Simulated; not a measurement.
# Abstraction of Cl: C2H5ClSi + GeHCl2 → C2H5Si + GeHCl3

Species: C2H5ClSi `C=C[SiH2]Cl`, singlet; GeHCl2 `[Cl][GeH][Cl]`, doublet; C2H5Si `C=C[SiH2]`, doublet; GeHCl3 `[Cl][GeH]([Cl])[Cl]`, singlet. A radical takes Cl: the energy is the difference in strength between the Si–Cl bond broken and the Ge–Cl bond made.

Shapes, held fixed at every level: PBE0-D4/def2-TZVP. Flexible molecules stand in one conformer, not always the lowest. Programs: an electronic-structure code. The zero-point and thermal change to 298 K, harmonic and unscaled (PBE0-D4/def2-TZVP), is -2.8 kJ/mol.

Question: Estimate ΔH(298 K) of this reaction.

Answer: B2PLYP/def2-TZVPP gives ΔH(298 K) = +62.8 kJ/mol; the levels span +42.6 to +62.8. The median of the levels is +55.6. No measured value is set beside it here. Spin contamination: C2H5Si (⟨S²⟩ up to 0.90). Open shells run unrestricted. Relativity is left out for Ge. Outer-core shells of Ge are correlated, in sets that cover them unevenly.

| level | kind | ΔH(298 K) (kJ/mol) |
| --- | --- | --- |
| HF/def2-SVP | Hartree–Fock | +42.6 |
| HF/def2-TZVPP | Hartree–Fock | +52.5 |
| SPW92/def2-TZVPP | LDA | +57.6 |
| PBE0-D4/def2-TZVPP | global hybrid | +55.6 |
| r2SCAN0-D4/def2-TZVPP | global hybrid | +54.3 |
| wB97X-V/def2-TZVPP | range-separated hybrid | +60.4 |
| B2PLYP/def2-TZVPP | double hybrid | +62.8 |

Time and hardware: 32 timed runs behind this (inputs of 4 to 9 atoms) took 1.5 s to 2.8 min of wall time each (median 7.5 s), on 2 threads (processor not recorded), plus one NVIDIA H100 GPU for one of the runs. Some GPUs were shared, and the program was a development build.
